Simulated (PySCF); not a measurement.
**NMR parameters of ZrCpCl3**

ZrCpCl3, C5H5Cl3Zr, point group C1.

Bonds: Zr1-C2 2.486 Å, Zr1-C3 2.496 Å, Zr1-C4 2.494 Å, Zr1-C5 2.497 Å, Zr1-C6 2.496 Å, Zr1-Cl12 2.354 Å, Zr1-Cl13 2.354 Å, Zr1-Cl14 2.353 Å, C2-C3 1.417 Å, C2-C6 1.418 Å, C3-C4 1.415 Å, C4-C5 1.419 Å, C5-C6 1.414 Å. C2 carries H7; C3 carries H8; C4 carries H9; C5 carries H10; C6 carries H11.

GIAO calculations in PySCF 2.14.0 with density-fitted response routines on the PBE0-D3(BJ)/def2-SVP structure: isolated species, scalar relativity only through the core potential, equivalent atoms averaged; basis pcSseg-1 (def2-TZVP on Zr).

**Question.** Give the isotropic shieldings (ppm) with B3LYP, PBE0.

**Answer.** 
```tsv
atoms	environment	B3LYP	PBE0
Cl12/Cl13/Cl14	chlorine bonded to Zr	448	477
C2/C3/C4/C5/C6	carbon bonded to 2 C, Zr, H	57.0	62.9
H7/H8/H9/H10/H11	hydrogen on a carbon bonded to 2 C, Zr	24.82	24.58
HOMO–LUMO gap (eV)	–	5.50	5.94
```

**Question.** And the chemical shifts, against references computed in the same way?

**Answer.** 
```tsv
atoms	nucleus, reference	B3LYP	PBE0
Cl12/Cl13/Cl14	$^{35}$Cl, HCl	482	467
C2/C3/C4/C5/C6	$^{13}$C, TMS	122.3	121.5
H7/H8/H9/H10/H11	$^{1}$H, TMS	6.57	6.68
```

**Question.** Which part of the shielding of Cl12/Cl13/Cl14 depends on the functional?

**Answer.** Diamagnetic: B3LYP 1150, PBE0 1149 ppm; paramagnetic: B3LYP -702, PBE0 -672 ppm. The diamagnetic part, set mainly by inner electrons, hardly moves; the paramagnetic part goes with low-lying magnetically allowed excitations and carries the spread.

Zr is described by an effective core potential, so it has no shielding of its own here; spin–orbit effects on the atoms bonded to it, which can be large, are absent, and the values of these neighbours are rough. The averaged Cl atoms aren't alike in the static structure (σ from 440 to 455 ppm); the average presumes fast exchange among these sites.

Wall-clock times with 14 atoms in the input: B3LYP/pcSseg-1 Zr:def2-TZVP NMR shielding, 37 s; PBE0/pcSseg-1 Zr:def2-TZVP NMR shielding, 49 s. They ran on one thread of Arm Neoverse V2. Each time covers all that its run computed. The hosts were shared with other jobs.
